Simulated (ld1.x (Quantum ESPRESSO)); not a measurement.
PBEsol PAW dataset for arsenic (As), fully relativistic all-electron reference.

The input file (ld1.x (Quantum ESPRESSO) 7.5):

```
&input
   title='As', zed=33., rel=2, dft='PBESOL', iswitch=3,
   config='[Ar] 3d10 4s2 4p0', rel_dist='average',
   nld=5, rlderiv=2.20, eminld=-8.0, emaxld=5.0, deld=0.04
 /
 &inputp
   pseudotype=3, lpaw=.true., tm=.true., lloc=-1, rcloc=1.80,
   nlcc=.true., new_core_ps=.true., rcore=0.80,
   which_augfun='PSQ', rmatch_augfun_nc=.true.,
   file_pseudopw='As.UPF', file_wfcaegen='ae.wfc', file_wfcncgen='nc.wfc', file_beta='beta', file_chi='chi', file_wfcusgen='us.wfc'
 /
6
4S  1  0   2.00   0.00  1.30  1.55  0.0
4S  1  0   0.00  -2.70  1.30  1.55  0.0
4P  2  1   0.00   0.00  1.70  2.00  0.0
4P  2  1   0.00  -1.95  1.70  2.00  0.0
3D  3  2  10.00   0.00  1.00  1.15  0.0
3D  3  2   0.00  -4.00  1.00  1.15  0.0
 &test
   configts(1)='3d10 4s2 4p0'
 /
```

Command:

```bash
ld1.x < As.in > As.out
```

Output (shortened: banner, matrices, multipoles, cross overlaps and the repeated all-electron block are left out):

```
Program LD1 v.7.5
     --------------------------- All-electron run ----------------------------

     As
     dirac relativistic calculation

     atomic number is 33.00
     dft =PBESOL   lsd =0 sic =0 latt =0  beta=0.20 tr2=1.0E-14
     Exchange-correlation= PBESOL
                           (   1   4  10   8   0   0   0)
     mesh =1209 r(mesh) =  99.83237 a.u. xmin = -7.00 dx = 0.01250
     1 Ry =  13.60569312 eV, c = 137.03599908

     n l j   nl                  e(Ry)          e(Ha)          e(eV)
     Spin orbit split results
     1 0 0.5 1S 1( 2.00)      -862.9879      -431.4939    -11741.5482
     2 0 0.5 2S 1( 2.00)      -111.6872       -55.8436     -1519.5823
     2 1 0.5 2P 1( 2.00)      -100.0869       -50.0434     -1361.7511
     2 1 1.5 2P 1( 4.00)       -97.4022       -48.7011     -1325.2247
     3 0 0.5 3S 1( 2.00)       -16.4849        -8.2424      -224.2883
     3 1 0.5 3P 1( 2.00)       -12.5870        -6.2935      -171.2552
     3 1 1.5 3P 1( 4.00)       -12.2173        -6.1087      -166.2250
     3 2 1.5 3D 1( 4.00)        -5.5396        -2.7698       -75.3695
     3 2 2.5 3D 1( 6.00)        -5.4855        -2.7428       -74.6346
     4 0 0.5 4S 1( 2.00)        -3.2674        -1.6337       -44.4554
     4 1 0.5 4P 1( 0.00)        -2.4397        -1.2198       -33.1931
     4 1 1.5 4P 1( 0.00)        -2.4044        -1.2022       -32.7135
     Averaged results
     1 0     1S 1( 2.00)      -862.9879      -431.4939    -11741.5482
     2 0     2S 1( 2.00)      -111.6872       -55.8436     -1519.5823
     2 1     2P 1( 6.00)       -98.2971       -49.1485     -1337.4002
     3 0     3S 1( 2.00)       -16.4849        -8.2424      -224.2883
     3 1     3P 1( 6.00)       -12.3405        -6.1703      -167.9017
     3 2     3D 1(10.00)        -5.5071        -2.7536       -74.9286
     4 0     4S 1( 2.00)        -3.2674        -1.6337       -44.4554
     4 1     4P 1( 0.00)        -2.4161        -1.2081       -32.8734

     final scf error:  3.4E-15 reached in  39 iterations

     Etot =   -4514.627870 Ry,   -2257.313935 Ha,  -61424.641365 eV

     Ekin =    4616.269120 Ry,    2308.134560 Ha,   62807.541014 eV
     Encl =  -10826.032631 Ry,   -5413.016316 Ha, -147295.677718 eV
     Eh   =    1857.491567 Ry,     928.745783 Ha,   25272.460234 eV
     Exc  =    -162.355925 Ry,     -81.177963 Ha,   -2208.964895 eV

     normalization and overlap integrals

     s(1S/1S) =  1.000000  <r> =   0.0455  <r2> =    0.0028  r(max) =   0.0299
     s(2S/2S) =  1.000000  <r> =   0.2026  <r2> =    0.0485  r(max) =   0.1701
     s(2P/2P) =  1.000000  <r> =   0.1747  <r2> =    0.0375  r(max) =   0.1341
     s(2P/2P) =  1.000000  <r> =   0.1784  <r2> =    0.0390  r(max) =   0.1375
     s(3S/3S) =  1.000000  <r> =   0.5984  <r2> =    0.4128  r(max) =   0.5239
     s(3P/3P) =  1.000000  <r> =   0.6098  <r2> =    0.4371  r(max) =   0.5174
     s(3P/3P) =  1.000000  <r> =   0.6204  <r2> =    0.4523  r(max) =   0.5239
     s(3D/3D) =  1.000000  <r> =   0.6697  <r2> =    0.5636  r(max) =   0.4740
     s(3D/3D) =  1.000000  <r> =   0.6742  <r2> =    0.5712  r(max) =   0.4800
     s(4S/4S) =  1.000000  <r> =   1.7400  <r2> =    3.4256  r(max) =   1.5349
     s(4P/4P) =  1.000000  <r> =   1.9916  <r2> =    4.5131  r(max) =   1.7393
     s(4P/4P) =  1.000000  <r> =   2.0174  <r2> =    4.6287  r(max) =   1.7612

     ------------------------ End of All-electron run ------------------------

     --------------------- Generating PAW atomic setup --------------------

      Generating local potential from pseudized AE potential:
      Matching radius rcloc =   1.8000

      Local pseudo, rcloc= 1.783 Estimated cut-off energy=     7.15 Ry

      Computing core charge for nlcc:

       r > 0.80 : true rho core
      Core charge pseudized with two Bessel functions
      Integrated core pseudo-charge :  10.36

     Fully relativistic calculation: |psi|^2

     Wfc 4S LC norm =  0.99989656 SC norm =  0.00010058 missing  0.00000286
     Speed at rcutus      1.229 a.u.,  v/c =  0.008969,  (v/c)^2 =  0.00008044

     Wfc 4P LC norm =  0.99991951 SC norm =  0.00007975 missing  0.00000073
     Speed at rcutus      0.853 a.u.,  v/c =  0.006228,  (v/c)^2 =  0.00003879

     Wfc 4P LC norm =  0.99992105 SC norm =  0.00007270 missing  0.00000626
     Speed at rcutus      0.868 a.u.,  v/c =  0.006334,  (v/c)^2 =  0.00004011

     Wfc 3D LC norm =  0.99954135 SC norm =  0.00045864 missing  0.00000001
     Speed at rcutus      0.920 a.u.,  v/c =  0.006712,  (v/c)^2 =  0.00004505

     Wfc 3D LC norm =  0.99954587 SC norm =  0.00045406 missing  0.00000007
     Speed at rcutus      0.937 a.u.,  v/c =  0.006839,  (v/c)^2 =  0.00004678
      Wfc-us  4S rcutus= 1.535  Estimated cut-off energy=    18.86 Ry
      Wfc-us  4S rcutus= 1.535  Estimated cut-off energy=    19.67 Ry
      Wfc-us  4P rcutus= 2.021  Estimated cut-off energy=    18.99 Ry
      Wfc-us  4P rcutus= 2.021  Estimated cut-off energy=    18.94 Ry
      Wfc-us  4P rcutus= 2.021  Estimated cut-off energy=    20.09 Ry
      Wfc-us  4P rcutus= 2.021  Estimated cut-off energy=    19.92 Ry
      Wfc-us  3D rcutus= 1.137  Estimated cut-off energy=    91.76 Ry
      Wfc-us  3D rcutus= 1.137  Estimated cut-off energy=    91.70 Ry
      Wfc-us  3D rcutus= 1.137  Estimated cut-off energy=   235.50 Ry
      Wfc-us  3D rcutus= 1.137  Estimated cut-off energy=   125.41 Ry

     Required augmentation: PSQ   radius:    2.000000

     Q pseudized with Bessel functions
     Expected ecutrho=     433.0100 due to l1=  2   l2=  2

     Estimated PAW energy = -349.325460 Ryd

     ------------------- End of pseudopotential generation -------------------

     Computing logarithmic derivative in   2.19189
     Computing logarithmic derivative in   2.19189
     Computing the partial wave expansion
     R is outside the sphere for l=    0 j= 0.50
     R is outside the sphere for l=    0 j= 0.50
     R is outside the sphere for l=    1 j= 0.50
     R is outside the sphere for l=    1 j= 0.50
     R is outside the sphere for l=    1 j= 1.50
     R is outside the sphere for l=    1 j= 1.50
     R is outside the sphere for l=    2 j= 1.50
     R is outside the sphere for l=    2 j= 1.50
     R is outside the sphere for l=    2 j= 2.50
     R is outside the sphere for l=    2 j= 2.50

     ---------------------- Testing the pseudopotential ----------------------

     As
     dirac relativistic calculation

     atomic number is 33.00   valence charge is 15.00
     dft = SLA  PW   PSX  PSC   lsd =0 sic =0 latt =0  beta=0.20 tr2=1.0E-14
     mesh =1209 r(mesh) =  99.83237 xmin = -7.00 dx = 0.01250

     n l  j  nl             e AE (Ry)       e PS (Ry)    De AE-PS (Ry)
     3 2 1.5 3D   1( 4.00)       -5.53956       -5.53956        0.00000
     3 2 2.5 3D   1( 6.00)       -5.48554       -5.48554        0.00000
     1 0 0.5 4S   1( 2.00)       -3.26741       -3.26742        0.00001
     2 1 0.5 4P   1( 0.00)       -2.43965       -2.43965        0.00000
     2 1 1.5 4P   1( 0.00)       -2.40440       -2.40440        0.00001

     eps = 2.0E-16  iter =  4

     Etot =   -4514.627870 Ry,   -2257.313935 Ha,  -61424.641365 eV
     Etotps =  -349.325477 Ry,    -174.662738 Ha,   -4752.815238 eV

     Ekin =     359.220770 Ry,     179.610385 Ha,    4887.447556 eV
     Encl =    -711.500049 Ry,    -355.750025 Ha,   -9680.451328 eV
     Ehrt =     165.309731 Ry,      82.654866 Ha,    2249.153476 eV
     Ecxc =    -162.355929 Ry,     -81.177964 Ha,   -2208.964941 eV
     (Ecc =     -27.341723 Ry,     -13.670861 Ha,    -372.003091 eV)

     ---------------------- End of pseudopotential test ----------------------
```

Generation and configuration tests took about 2.7 s on one core of a shared server CPU.

Transferability test of the new file with ld1.x, input:

```
&input
   title='As', zed=33., rel=2, dft='PBESOL', iswitch=2,
   config='[Ar] 3d10 4s2 4p0', rel_dist='average'
 /
 &test
   file_pseudo='As.UPF', nconf=8,
   configts(1)='3d10 4s2 4p0',
   configts(2)='3d10 4s2 4p3',
   configts(3)='3d10 4s2 4p2',
   configts(4)='3d10 4s2 4p1',
   configts(5)='3d9 4s2 4p3',
   configts(6)='3d10 4s1 4p3',
   configts(7)='3d9 4s2 4p4',
   configts(8)='3d10 4s2 4p3.3'
 /
```

```bash
ld1.x < As.test.in > As.test.out
```

Pseudopotential blocks of its output, shortened (energy terms left out; the distinct warnings before each block abridged to one line each):

```
     ---------------------- Testing the pseudopotential ----------------------

     n l  j  nl             e AE (Ry)       e PS (Ry)    De AE-PS (Ry)
     3 2 1.5 3D   1( 4.00)       -5.53956       -5.53956        0.00000
     3 2 2.5 3D   1( 6.00)       -5.48554       -5.48554        0.00000
     1 0 0.5 4S   1( 2.00)       -3.26741       -3.26742        0.00001
     2 1 0.5 4P   1( 0.00)       -2.43965       -2.43965        0.00000
     2 1 1.5 4P   1( 0.00)       -2.40440       -2.40440        0.00001

     eps = 2.1E-16  iter =  4

     Etot =   -4514.627870 Ry,   -2257.313935 Ha,  -61424.641365 eV
     Etotps =  -349.325477 Ry,    -174.662738 Ha,   -4752.815238 eV

     ---------------------- End of pseudopotential test ----------------------

          ---------------------- Testing the pseudopotential ----------------------

     n l  j  nl             e AE (Ry)       e PS (Ry)    De AE-PS (Ry)
     3 2 1.5 3D   1( 4.00)       -3.01825       -3.01583       -0.00242
     3 2 2.5 3D   1( 6.00)       -2.96468       -2.96228       -0.00240
     1 0 0.5 4S   1( 2.00)       -1.06568       -1.06555       -0.00013
     2 1 0.5 4P   1( 1.00)       -0.39558       -0.39557       -0.00001
     2 1 1.5 4P   1( 2.00)       -0.37532       -0.37532       -0.00000

     eps = 8.2E-15  iter = 12

     Etot =   -4518.658110 Ry,   -2259.329055 Ha,  -61479.475567 eV
     Etotps =  -353.355539 Ry,    -176.677770 Ha,   -4807.647031 eV
     dEtot_ae =      -4.030240 Ry
     dEtot_ps =      -4.030062 Ry,   Delta E=      -0.000177 Ry

     ---------------------- End of pseudopotential test ----------------------

          ---------------------- Testing the pseudopotential ----------------------

     n l  j  nl             e AE (Ry)       e PS (Ry)    De AE-PS (Ry)
     3 2 1.5 3D   1( 4.00)       -3.73593       -3.73357       -0.00236
     3 2 2.5 3D   1( 6.00)       -3.68229       -3.67995       -0.00234
     1 0 0.5 4S   1( 2.00)       -1.71822       -1.71804       -0.00018
     2 1 0.5 4P   1( 0.67)       -0.99834       -0.99827       -0.00007
     2 1 1.5 4P   1( 1.33)       -0.97349       -0.97343       -0.00006

     eps = 6.7E-15  iter = 12

     Etot =   -4517.984782 Ry,   -2258.992391 Ha,  -61470.314481 eV
     Etotps =  -352.682246 Ry,    -176.341123 Ha,   -4798.486403 eV
     dEtot_ae =      -3.356912 Ry
     dEtot_ps =      -3.356769 Ry,   Delta E=      -0.000143 Ry

     ---------------------- End of pseudopotential test ----------------------

          ---------------------- Testing the pseudopotential ----------------------

     n l  j  nl             e AE (Ry)       e PS (Ry)    De AE-PS (Ry)
     3 2 1.5 3D   1( 4.00)       -4.58489       -4.58315       -0.00174
     3 2 2.5 3D   1( 6.00)       -4.53111       -4.52938       -0.00173
     1 0 0.5 4S   1( 2.00)       -2.46111       -2.46093       -0.00017
     2 1 0.5 4P   1( 0.33)       -1.68810       -1.68800       -0.00010
     2 1 1.5 4P   1( 0.67)       -1.65827       -1.65818       -0.00009

     eps = 8.9E-15  iter =  9

     Etot =   -4516.665836 Ry,   -2258.332918 Ha,  -61452.369303 eV
     Etotps =  -351.363382 Ry,    -175.681691 Ha,   -4780.542348 eV
     dEtot_ae =      -2.037966 Ry
     dEtot_ps =      -2.037905 Ry,   Delta E=      -0.000061 Ry

     ---------------------- End of pseudopotential test ----------------------

          Warning: n=3, l=2 expected 0 nodes, found 1
     ---------------------- Testing the pseudopotential ----------------------

     n l  j  nl             e AE (Ry)       e PS (Ry)    De AE-PS (Ry)
     3 2 1.5 3D   1( 3.60)       -4.56308       -4.61143        0.04834  !
     3 2 2.5 3D   1( 5.40)       -4.50615       -4.55395        0.04780  !
     1 0 0.5 4S   1( 2.00)       -1.92309       -1.92426        0.00117
     2 1 0.5 4P   1( 1.00)       -1.13935       -1.14096        0.00161
     2 1 1.5 4P   1( 2.00)       -1.10933       -1.11090        0.00157

     eps = 3.8E-16  iter = 16

     Etot =   -4514.922703 Ry,   -2257.461352 Ha,  -61428.652772 eV
     Etotps =  -349.598148 Ry,    -174.799074 Ha,   -4756.525114 eV
     dEtot_ae =      -0.294833 Ry
     dEtot_ps =      -0.272671 Ry,   Delta E=      -0.022162 Ry

     ---------------------- End of pseudopotential test ----------------------

          ---------------------- Testing the pseudopotential ----------------------

     n l  j  nl             e AE (Ry)       e PS (Ry)    De AE-PS (Ry)
     3 2 1.5 3D   1( 4.00)       -3.85781       -3.85615       -0.00165
     3 2 2.5 3D   1( 6.00)       -3.80406       -3.80242       -0.00164
     1 0 0.5 4S   1( 1.00)       -1.78447       -1.78434       -0.00012
     2 1 0.5 4P   1( 1.00)       -1.05224       -1.05219       -0.00004
     2 1 1.5 4P   1( 2.00)       -1.02631       -1.02627       -0.00003

     eps = 8.7E-15  iter = 10

     Etot =   -4517.241734 Ry,   -2258.620867 Ha,  -61460.204799 eV
     Etotps =  -351.939295 Ry,    -175.969647 Ha,   -4788.378044 eV
     dEtot_ae =      -2.613864 Ry
     dEtot_ps =      -2.613818 Ry,   Delta E=      -0.000046 Ry

     ---------------------- End of pseudopotential test ----------------------

          ---------------------- Testing the pseudopotential ----------------------

     n l  j  nl             e AE (Ry)       e PS (Ry)    De AE-PS (Ry)
     3 2 1.5 3D   1( 3.60)       -3.80463       -3.84979        0.04517  !
     3 2 2.5 3D   1( 5.40)       -3.74776       -3.79241        0.04465  !
     1 0 0.5 4S   1( 2.00)       -1.23114       -1.23129        0.00015
     2 1 0.5 4P   1( 1.33)       -0.49208       -0.49266        0.00059
     2 1 1.5 4P   1( 2.67)       -0.46661       -0.46716        0.00055

     eps = 9.6E-15  iter = 21

     Etot =   -4515.711901 Ry,   -2257.855950 Ha,  -61439.390352 eV
     Etotps =  -350.388396 Ry,    -175.194198 Ha,   -4767.276994 eV
     dEtot_ae =      -1.084031 Ry
     dEtot_ps =      -1.062919 Ry,   Delta E=      -0.021111 Ry

     ---------------------- End of pseudopotential test ----------------------

          ---------------------- Testing the pseudopotential ----------------------

     n l  j  nl             e AE (Ry)       e PS (Ry)    De AE-PS (Ry)
     3 2 1.5 3D   1( 4.00)       -2.83542       -2.83303       -0.00238
     3 2 2.5 3D   1( 6.00)       -2.78185       -2.77949       -0.00236
     1 0 0.5 4S   1( 2.00)       -0.89420       -0.89408       -0.00012
     2 1 0.5 4P   1( 1.10)       -0.23759       -0.23759       -0.00000
     2 1 1.5 4P   1( 2.20)       -0.21863       -0.21864        0.00001

     eps = 6.9E-15  iter = 20

     Etot =   -4518.748849 Ry,   -2259.374425 Ha,  -61480.710145 eV
     Etotps =  -353.446278 Ry,    -176.723139 Ha,   -4808.881596 eV
     dEtot_ae =      -4.120979 Ry
     dEtot_ps =      -4.120801 Ry,   Delta E=      -0.000178 Ry

     ---------------------- End of pseudopotential test ----------------------
```
